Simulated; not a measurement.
Tc4+, 39 electrons, occupied as [Kr] 4d3.

Calculated with a radial shooting solver on a logarithmic mesh with Libxc functionals: Dirac Kohn-Sham, PBE, spin-unpolarised, spherical densities, finite nucleus; open shells fill j = l - 1/2 first; Fermi nuclear charge, rms radius 4.4112 fm.

Energy parts (eV):
total: -116540.573
kinetic: 121061.416
electron-nucleus: -279795.208
Hartree: 45651.045
exchange-correlation: -3457.826

Orbitals (lengths in bohr, moments of r in powers of bohr; <r^-3> diverges for s and p1/2; r(max) is where P^2 peaks; r(90%) holds 90 % of the orbital's charge):
| orbital | occ. | eigenvalue (eV) | <r^2> | <r^-3> | r(90%) | r(max) |
|---|---|---|---|---|---|---|
| 1s1/2 | 2 | -20904.96 | 0.001586 | - | 0.0614 | 0.02228 |
| 2s1/2 | 2 | -3022.826 | 0.02632 | - | 0.231 | 0.1263 |
| 2p1/2 | 2 | -2791.113 | 0.01983 | - | 0.208 | 0.09815 |
| 2p3/2 | 4 | -2672.864 | 0.02119 | 2593 | 0.214 | 0.1020 |
| 3s1/2 | 2 | -565.5440 | 0.1974 | - | 0.613 | 0.3724 |
| 3p1/2 | 2 | -476.5066 | 0.1947 | - | 0.618 | 0.3594 |
| 3p3/2 | 4 | -456.7167 | 0.2047 | 440.1 | 0.633 | 0.3688 |
| 3d3/2 | 4 | -299.2781 | 0.1889 | 65.04 | 0.633 | 0.3098 |
| 3d5/2 | 6 | -295.4717 | 0.1921 | 61.86 | 0.638 | 0.3125 |
| 4s1/2 | 2 | -119.0189 | 1.231 | - | 1.51 | 0.9455 |
| 4p1/2 | 2 | -92.5371 | 1.439 | - | 1.65 | 0.9987 |
| 4p3/2 | 4 | -89.4354 | 1.507 | 69.24 | 1.69 | 1.022 |
| 4d3/2 | 3 | -49.2697 | 2.397 | 6.760 | 2.19 | 1.201 |
| 4d5/2 | 0 | -48.8824 | 2.431 | 6.417 | 2.20 | 1.209 |
| 5s1/2 | 0 | -37.9804 | 6.652 | - | 3.46 | 2.273 |
| 5p1/2 | 0 | -31.0176 | 8.342 | - | 3.89 | 2.545 |
| 5p3/2 | 0 | -30.4458 | 8.626 | 12.87 | 3.95 | 2.593 |

The highest occupied level is 4d3/2 at -49.270 eV. For comparison, the ionisation energy in NIST's Atomic Spectra Database is 57 eV (theoretical). In exact Kohn-Sham theory the highest level is minus the ionisation energy, but local and semilocal functionals leave it too shallow, through self-interaction and a potential that decays too fast; potentials with the right tail come closer. The density falls to 0.001 e/bohr^3 at r = 3.03 bohr. Summed over all electrons, <r^2> = 22.25 bohr^2, which gives a Langevin (diamagnetic) susceptibility term of -17.6 x 10^-6 cm^3/mol.

Beside tabulated values, note that spin-unpolarised runs miss the spin-polarisation part of the exchange energy of open shells.

Cost: the run behind this needed 0.15 s of wall time on one thread of Arm Neoverse N1. The host was shared with other jobs.
